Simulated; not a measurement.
The numbers below are computed, except where a source is named.
Species: U0.5+. Configuration: [Rn] 5f3 6d1 7s1.5 (fractional occupations, a model configuration).

Level of theory: Dirac Kohn-Sham, BLYP, spin-unpolarised, spherical densities, point nucleus; open shells are shared between the two j in proportion to 2j + 1 (a radial shooting solver on a logarithmic mesh with Libxc functionals).

Energy parts (eV):
total: -764206.76
kinetic: 937995.82
electron-nucleus: -1973858.19
Hartree: 284714.51
exchange-correlation: -13058.90

Orbitals (lengths in bohr, moments of r in powers of bohr; r(90%) holds 90 % of the orbital's charge):
orbital     occ.  eigenvalue (eV)  r(90%)
1s1/2          2        -115847.6  0.0253
2s1/2          2        -21636.89  0.0894
2p1/2          2        -20858.65  0.0775
2p3/2          4        -17027.86  0.0910
3s1/2          2        -5463.078   0.217
3p1/2          2        -5110.572   0.209
3p3/2          4        -4227.895   0.235
3d3/2          4        -3671.898   0.210
3d5/2          6        -3492.932   0.217
4s1/2          2        -1393.537   0.458
4p1/2          2        -1234.978   0.462
4p3/2          4        -1004.850   0.513
4d3/2          4        -752.9816   0.521
4d5/2          6        -710.6936   0.537
4f5/2          6        -379.7170   0.546
4f7/2          8        -368.7026   0.554
5s1/2          2        -311.4981   0.942
5p1/2          2        -250.0451   0.989
5p3/2          4        -195.5750    1.10
5d3/2          4        -105.8985    1.26
5d5/2          6         -97.8329    1.31
6s1/2          2         -50.3173    2.09
6p1/2          2         -32.6052    2.38
6p3/2          4         -23.7170    2.74
7s1/2        1.5          -6.5997    5.68
5f5/2    1.28571          -6.3531    2.42
5f7/2    1.71429          -5.5226    2.52
6d3/2        0.4          -5.1805    4.70
6d5/2        0.6          -4.6491    4.99

The highest occupied level is 6d5/2 at -4.649 eV. Summed over all electrons, <r^2> = 91.80 bohr^2, which gives a Langevin (diamagnetic) susceptibility term of -72.7 x 10^-6 cm^3/mol.

Run time: the run behind this took 0.34 s on one thread (processor not recorded).
